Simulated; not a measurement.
The numbers below are computed, except where a source is named.
Neutral dubnium, configuration [Rn] 5f13 6d2 7s2 7p2 (not the ground configuration). Code: a radial shooting solver on a logarithmic mesh with Libxc functionals. Model: Dirac Kohn-Sham, PBE, spin-unpolarised, spherical densities, finite nucleus; open shells fill j = l - 1/2 first; Fermi nuclear charge, rms radius 5.96 fm (estimated from 0.836 A^(1/3) + 0.57 fm).

Normalised radial functions P(r) = r R(r) (large component), r in bohr:

r	6p1/2	7s1/2
0.002112	0.0495	0.0531
0.002932	0.0656	0.0574
0.004102	0.0878	0.0578
0.005695	0.1162	0.0517
0.007905	0.1511	0.0359
0.01106	0.1898	0.0073
0.01536	0.2189	-0.0309
0.02132	0.2167	-0.0686
0.02983	0.1478	-0.0837
0.04141	-0.0061	-0.0488
0.05749	-0.2056	0.0368
0.08044	-0.3035	0.1134
0.1117	-0.1150	0.0717
0.155	0.2783	-0.0874
0.2169	0.3861	-0.1510
0.3011	-0.1197	0.0487
0.418	-0.5987	0.2237
0.585	-0.1650	-0.0002
0.812	0.7535	-0.3206
1.127	1.0941	-0.2019
1.577	0.7186	0.3003
2.19	0.2614	0.6567
3.04	0.0508	0.6249
4.254	0.0042	0.3466
5.905	0.0001	0.1158
8.197	0.0000	0.0214
11.47	0.0000	0.0017
15.92	0.0000	0.0000

6p1/2: eigenvalue -62.710 eV, 4 radial nodes at r = 0.0410, 0.124, 0.284, 0.621 bohr, <r> = 1.20 bohr, 90 % of the charge inside 1.72 bohr. 7s1/2: eigenvalue -8.834 eV, 6 radial nodes at r = 0.0118, 0.0507, 0.131, 0.284, 0.585, 1.31 bohr, <r> = 2.88 bohr, 90 % of the charge inside 4.19 bohr.

The calculation behind this took 0.21 s of wall time on one thread (processor not recorded).
